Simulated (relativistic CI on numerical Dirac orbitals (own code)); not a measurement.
## What each ingredient does to the levels of No59+

Base calculation: Dirac-Coulomb-Breit CI, KLI orbitals optimised for each configuration, a model potential for QED, unscaled Slater integrals.

Configuration list (outside the closed core [Ar] 3d10): 4s²4p⁶4d⁷, 4s²4p⁶4d⁶4f, 4s²4p⁵4d⁸, 4s²4p⁵4d⁷4f, 4s4p⁶4d⁸, 4s4p⁶4d⁷4f, 4s²4p⁶4d⁶5s, 4s²4p⁶4d⁵4f5s, 4s²4p⁶4d⁶5p, 4s²4p⁵4d⁷5s, 4s²4p⁶4d⁶5f, 4s²4p⁶4d⁵5s5p, 4p⁶4d⁸4f, 4s²4p⁶4d⁶6s, 4s4p⁶4d⁷5s, 4p⁶4d⁹, 4p⁵4d¹⁰, 4p⁵4d⁹4f, 4s²4p⁶4d⁵5s², 4s²4p⁶4d⁴4f5s², 4s²4p⁵4d⁵4f5s², 4s4p⁶4d⁵4f5s², 4p⁶4d⁸5s, 4p⁵4d⁹5s, 4p⁵4d⁸4f5s, 4p⁶4d⁷5s², 4p⁶4d⁶4f5s², 4p⁵4d⁸5s², 4p⁵4d⁷4f5s². Double excitations out of closed p, d and f shells are left out; levels of such configurations are missing from the list, as are those of other unlisted configurations, and high levels can miss mixing partners.

Variants: (1) QED terms removed; (2) only the first configuration. Shifts of the energy above 4s²4p⁶4d⁷ ⁴F9/2, in cm⁻¹, for the lowest level and the first level of each name with at least 55 % of one term (blank where a level changes its place among those of its configuration and J or its character, or is not in the variant):

| Level | Base | Δ(1) | Δ(2) |
| --- | --- | --- | --- |
| 4s²4p⁶4d⁷ ⁴F9/2 | 0 | 0 | 0 |
| 4s²4p⁶4d⁷ ⁴F7/2 | 753753 | -1576 | -2670 |
| 4s²4p⁶4d⁷ ⁴P5/2 | 818366 | -1580 | -3759 |
| 4s²4p⁶4d⁷ ²H11/2 | 830956 | -1571 | +271 |
| 4s²4p⁶4d⁷ ²F7/2 | 871914 | -1577 | -2426 |
| 4s²4p⁶4d⁷ ²F5/2 | 888214 | -1566 | -3609 |
| 4s²4p⁶4d⁷ ²D3/2 | 994211 | -1580 | -9924 |
| 4s²4p⁶4d⁷ ⁴F5/2 | 1545426 | -3144 | -6178 |

At this charge energies of transitions that change n are usually good to better than 1 %, and those within a shell (Δn = 0) to a few per cent.

Ionisation energy from the two ground configurations alone: base 3878.09 eV. The NIST ASD value (theoretical) is 3878 eV.

LS names give the leading component of a level, which can be under half, so a name can repeat, a term be missing and a line seem to break the LS rules.

Timing: 3 timed runs behind this needed 0.11 to 18 s of wall time each, on one thread of Intel Xeon Platinum 8488C (Sapphire Rapids). The hosts were shared with other jobs.
